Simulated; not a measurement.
The numbers below are computed, except where a source is named.
The nuclear charge of the thorium ion Th2+ is varied continuously with 88 electrons held in [Rn] 5f1 6d1. Code: a radial shooting solver on a logarithmic mesh with Libxc functionals. Model: scalar-relativistic Kohn-Sham, LDA (Slater exchange, Perdew-Wang correlation), spin-polarised, spherical densities, point nucleus; open shells are filled with parallel spins first (spin-orbit coupling, left out, can overturn this in heavy ions). By the Hellmann-Feynman theorem dE/dZ = E(electron-nucleus)/Z, the electronic potential at the nucleus. The scalar-relativistic energy here is not variational (the density holds large components alone), so the two differ by a part that grows with Z.

\begin{tabular}{lrrrrr}
Z & E (hartree) & E(electron-nucleus)/Z (hartree) & HOMO & e(HOMO) (eV) & <r> HOMO (bohr) \\ \hline
89.6 & -26134.6476 & -735.435 & 5f & -9.412 & 1.819 \\
89.8 & -26283.8358 & -738.151 & 5f & -11.765 & 1.727 \\
90 & -26433.5851 & -740.871 & 5f & -14.250 & 1.653 \\
90.2 & -26583.8965 & -743.597 & 6d & -16.089 & 2.767 \\
90.4 & -26734.7714 & -746.328 & 6d & -17.952 & 2.694 \\
90.6 & -26886.2109 & -749.065 & 6d & -19.878 & 2.627 \\
90.8 & -27038.2165 & -751.808 & 6d & -21.864 & 2.566 \\
91 & -27190.7896 & -754.557 & 6d & -23.907 & 2.509 \\
\end{tabular}

The central difference of E at Z = 90 is -750.152 hartree, to compare with the third column; the second derivative is -14.1 hartree.

Timing: 8 timed runs behind this took 0.39 to 0.4 s of wall time each (median 0.39 s), on one thread (processor not recorded).
